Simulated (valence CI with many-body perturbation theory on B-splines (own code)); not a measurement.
## Rg⁸⁸⁺: magnetic and hyperfine properties of the levels

Computed by configuration interaction combined with many-body perturbation theory (CI+MBPT): five valence electrons over a frozen Dirac-Fock core [Ar], a basis of 7 s, 7 p, 8 d, 6 f, 4 g, 1 h functions for each j, with the one-electron correlation potential Σ1 (screened to all orders), the two-electron term Σ2, the three-electron term Σ3, Breit, model QED; selected single and double excitations, second order for the rest, scaled by the run's own slope (own B-spline code, finite nucleus).

No measured spectrum was set against this ion. As an estimate, large intervals hold to a few tenths of a per cent, small ones and those within an open d or f shell to about a per cent. Excitations out of the core, of the other parity, are not computed and may begin above about 438 eV (a cautious bound); beyond it only levels of the ground parity were kept, without lifetimes. Only levels of the ground parity were solved; by the run's estimate the other parity begins above the list, which can be wrong where configurations are misplaced. The start configuration was taken from a lighter ion of the sequence.

A/g_I is the dipole constant over the nuclear g factor μ/I (μ in nuclear magnetons, uniformly magnetised nucleus), B/Q the quadrupole constant per barn. Both hold the static response of the core; the bare values leave it out. Large factors of s and p1/2 electrons are usually good to 5 to 10 %; those of open d and f shells near neutrality can be off by tens of per cent, and small factors of p3/2, d and f electrons come from cancelling terms and can be off by a factor of two or in sign, in half-filled shells by more. B is blank for J = 1/2, where it vanishes, and for nearly pure S terms. Energies count from the lowest level.

Levels are named by their leading jj configuration (3d3/2^4 stands for four electrons in 3d with j = 3/2), which in mixed levels can hold well under half, so a name can repeat and another be missing. Letters in brackets count levels of one name in rising energy.

```csv
Level,E (Ry),g,A/g_I (MHz),A/g_I bare,B/Q (MHz/b),B/Q bare
(3d3/2^4 3d5/2) J=5/2,0.000,1.188,159000,164000,344000,341000
(3d3/2^3 3d5/2^2) J=5/2 [a],33.546,1.283,84200,90100,97600,95700
(3d3/2^3 3d5/2^2) J=11/2,34.564,1.065,244000,248000,-80700,-83500
(3d3/2^3 3d5/2^2) J=7/2 [a],34.708,1.144,181000,186000,360000,359000
(3d3/2^3 3d5/2^2) J=3/2 [a],35.165,1.070,251000,255000,304000,303000
(3d3/2^3 3d5/2^2) J=9/2,35.520,1.104,214000,218000,387000,385000
(3d3/2^3 3d5/2^2) J=5/2 [b],36.179,1.100,219000,223000,-44700,-44000
(3d3/2^3 3d5/2^2) J=7/2 [b],36.642,1.037,267000,271000,-416000,-414000
(3d3/2^3 3d5/2^2) J=1/2,37.085,1.637,-155000,-145000,,
(3d3/2^3 3d5/2^2) J=3/2 [b],39.360,0.800,437000,439000,-444000,-442000
```

The calculation behind this took 33 s of wall time on one thread of Intel Xeon at 2.3 GHz. The host was shared with other jobs.
